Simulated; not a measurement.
A set of 12 reactions (ligand exchange), with CCSD(T)/CBS values in kJ/mol:

```tsv
reaction	ΔE
`C[O][Hf]([NH2])([OH])[O][SiH3]` + `[CH3][AlH][TeH]` → `[CH3][AlH][Te][SiH3]` + `C[O][Hf]([NH2])([OH])[OH]`	53.5
`C[SiH](F)[SiH2]S` + HCl → `S[SiH2]Cl` + `C[SiH2]F`	-107.7
`CS[SiH](C)S` + H–F → `CS[SiH](F)S` + CH₄	-135.1
`[NH2][Al]([F])[SH]` + CH₃SH → `C[S][Al]([NH2])[F]` + H₂S	7.8
`[NH2][GaH][SiH2]O` + HI → `O[SiH2]I` + `[NH2][GaH2]`	-87.0
`COB(OC)OC` + HCl → `COB(Cl)OC` + CH₃OH	39.5
`NBCBr` + CH₃NH₂ → `CNBCBr` + NH₃	-2.5
`F[SiH](F)[SiH](Cl)Cl` + `N[SiH](O)O` → `O[SiH](O)N[SiH](Cl)Cl` + `F[SiH2]F`	-98.4
`F[Si]S` + CH₃OH → `CO[Si]F` + H₂S	-62.0
`[NH]=[Nb]([NH2])([NH2])[OH]` + HCl → `[NH]=[Nb]([NH2])([NH2])[Cl]` + H₂O	-52.3
`[SiH3]/C=C\CCl` + `CO[SiH](N)O` → `CO[SiH](N)O[SiH3]` + `C=CCCl`	-111.3
`F[Si@H]1S[C@@H]1[GeH3]` + `CBS` → `CB[S][GeH3]` + `F[SiH]1CS1`	-43.0
```

Calculated with an electronic-structure code (gas phase, PBE0-D4/def2-TZVP geometries, no zero-point term in ΔE). CBS: MP2 limit from def2 TZ/QZ plus the TZ coupled-cluster correction, frozen cores. This one scheme is used for every species. DFT in def2-TZVPP. B3LYP here is the variant with VWN-RPA as its local correlation; programs differ in this. Elements past krypton have def2 core potentials. For Br, Ga, Ge, Hf, I, Nb, Te outer-core shells are correlated without core-valence functions, which leaves a few kJ/mol of doubt a bond. Scalar relativity is left out up to krypton. Each species was taken in one conformer, which may not be the lowest.

Problem. Give the mean, mean absolute and largest difference (level minus CCSD(T)/CBS, kJ/mol) for: r2SCAN-D4, B3LYP-D4, ωB97X-V, ωB97M-V, PBE, r2SCAN, PBE0, MP2/def2-TZVPP, SCS-MP2/def2-TZVPP, CCSD(T)/def2-TZVPP, HF/def2-QZVPP, MP2/def2-QZVPP, SCS-MP2/def2-QZVPP, MP2/CBS(def2). (Best estimate.)

Solution. Computed: 
```tsv
level	mean	mean absolute	largest
r2SCAN-D4	0.4	3.6	-8.7
B3LYP-D4	1.0	3.8	-8.0
ωB97X-V	0.9	3.2	9.5
ωB97M-V	-0.5	3.0	7.5
PBE	5.3	10.2	28.9
r2SCAN	0.3	4.1	-10.5
PBE0	3.2	6.8	18.4
MP2/def2-TZVPP	-3.1	3.7	-10.9
SCS-MP2/def2-TZVPP	-2.4	4.4	10.3
CCSD(T)/def2-TZVPP	1.5	2.6	8.6
HF/def2-QZVPP	-5.1	14.6	29.8
MP2/def2-QZVPP	-4.1	4.4	-11.3
SCS-MP2/def2-QZVPP	-3.4	4.7	-10.5
MP2/CBS(def2)	-4.5	5.0	-13.4
```

The largest T1 diagnostic in the set is 0.020, for `[NH]=[Nb]([NH2])([NH2])[OH]` (customary mark 0.02).

CCSD(T)/CBS is a level of theory with its own doubt, and the functionals carry their triple-zeta basis error, so these figures describe this set and don't rank the functionals.

Wall times of runs on species here (2 to 16 atoms): PBE0-D4/def2-TZVPP single point (44 runs), 0.15 to 14 s each on 2 to 4 threads, plus one NVIDIA H100 GPU for 5 of the runs; B97M-V/def2-TZVPP single point (35 runs), 0.45 to 24 s each on 2 to 4 threads, plus one NVIDIA H100 GPU for 3 of the runs; MP2/def2-QZVPP single point (31 runs), 3.8 to 40 s each on 2 to 4 threads, plus one NVIDIA H100 GPU for 5 of the runs; PBE0-D4/def2-TZVP vibrational analysis (35 runs), 0.8 s to 4 min each on 2 to 4 threads, plus one NVIDIA H100 GPU for 3 of the runs. They ran on various AMD EPYC, Arm Neoverse and Intel Xeon processors (where recorded). Some hosts and some GPUs were shared, so the times are rough. The program was a development build.
